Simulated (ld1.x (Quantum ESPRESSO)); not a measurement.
Logarithmic derivatives: Pu (Z = 94), ultrasoft

ld1.x (Quantum ESPRESSO) 7.5 input, shortened:

```
&input
   title='Pu', zed=94., rel=1, dft='PZ', iswitch=3,
   config='[Rn] 5f6 6d0 7s0 7p0'
 /
 &inputp
   pseudotype=3, tm=.true., lloc=-1, rcloc=3.20,
   nlcc=.false.
 /
8
7S  1  0   0.00   0.00  2.35  3.00  0.0
7S  1  0   0.00  -0.35  2.35  3.00  0.0
7P  2  1   0.00   0.00  3.05  3.40  0.0
7P  2  1   0.00   1.40  3.05  3.40  0.0
6D  3  2   0.00   0.00  2.95  3.50  0.0
6D  3  2   0.00  -0.65  2.95  3.50  0.0
5F  4  3   6.00   0.00  0.95  1.15  0.0
5F  4  3   0.00   4.00  0.95  1.15  0.0
 &test
   configts(1)='5f6 6d0 7s0 7p0'
 /
```

The phase is arctan(r·u′/u) with u = r·R(r), unwrapped; energies in Ry, scanned from -3 to 5 Ry. A pole is an energy at which the radial function vanishes at the test radius. The pseudo phase is shifted by a multiple of π to meet the all-electron one at the reference energy, and phase errors are pseudo minus all-electron; the curves can meet again beyond the range given. Levels narrower than the energy grid can be missing from the lists of poles. Where the grid stepped over a known ghost or core level, its pole and its step of π were put in at the level’s energy.

Task: For each channel, where are the poles, and over which energies does the pseudopotential scatter like the atom?

Result:

```csv
channel,radius (bohr),reference energy (Ry),"poles, all-electron","poles, pseudo",unbroken range about the reference energy with phases within 0.05 rad,phase error 1 Ry above the reference energy (rad)
s,3.81,-1.08,"-0.25, 4.26","-0.25, 3.39",below 1.0,-0.001
p,3.81,-0.71,"-2.61, 0.86","-0.38, 0.87",-2.4 to -0.5,-3.133
d,3.81,-0.98,"-0.67, 2.66","-1.01, -0.67, 2.75",-1.0 to 4.3,-0.000
f,3.81,-1.14,"-1.11, 1.38","-1.11, 1.41",below 0.1,+0.017
```

Note: ghost states, extra bound levels that the all-electron valence spectrum of the same l lacks: d at -13.7 eV, p at -7.6 eV (s not tested). A true bound ghost makes a file unfit for plane-wave use. Its overlap operator is not positive definite in a basis up to 400 Ry (lowest eigenvalue s -0.60), so the file is unfit for use: the generalised eigenproblem breaks down once the basis is large enough, and its test numbers describe a broken file.

Phases in the f channel:

| E (Ry) | all-electron | pseudo |
| --- | --- | --- |
| -3.00 | 1.407 | 1.407 |
| -2.76 | 1.398 | 1.398 |
| -2.52 | 1.389 | 1.389 |
| -2.28 | 1.377 | 1.377 |
| -2.04 | 1.362 | 1.362 |
| -1.80 | 1.343 | 1.343 |
| -1.56 | 1.313 | 1.314 |
| -1.32 | 1.247 | 1.248 |
| -1.08 | -1.690 | -1.689 |
| -0.84 | -1.859 | -1.857 |
| -0.60 | -1.946 | -1.943 |
| -0.36 | -2.079 | -2.073 |
| -0.12 | -2.372 | -2.353 |
| 0.12 | -3.167 | -3.112 |
| 0.36 | -4.065 | -4.032 |
| 0.60 | -4.410 | -4.395 |
| 0.84 | -4.558 | -4.550 |
| 1.08 | -4.642 | -4.636 |
| 1.32 | -4.699 | -4.694 |
| 1.56 | -4.746 | -4.741 |
| 1.80 | -4.788 | -4.784 |
| 2.04 | -4.834 | -4.830 |
| 2.28 | -4.892 | -4.886 |
| 2.52 | -4.978 | -4.971 |
| 2.76 | -5.147 | -5.135 |
| 3.00 | -5.630 | -5.602 |
| 3.24 | -6.840 | -6.821 |
| 3.48 | -7.412 | -7.409 |
| 3.72 | -7.598 | -7.597 |
| 3.96 | -7.686 | -7.686 |
| 4.20 | -7.738 | -7.738 |
| 4.44 | -7.774 | -7.774 |
| 4.68 | -7.802 | -7.801 |
| 4.92 | -7.824 | -7.823 |

The phases are scanned on a grid, which can step over a narrow ghost, so a range of agreement may be shorter than given.

The calculation behind this took 6.6 s of wall time on one thread (processor not recorded).
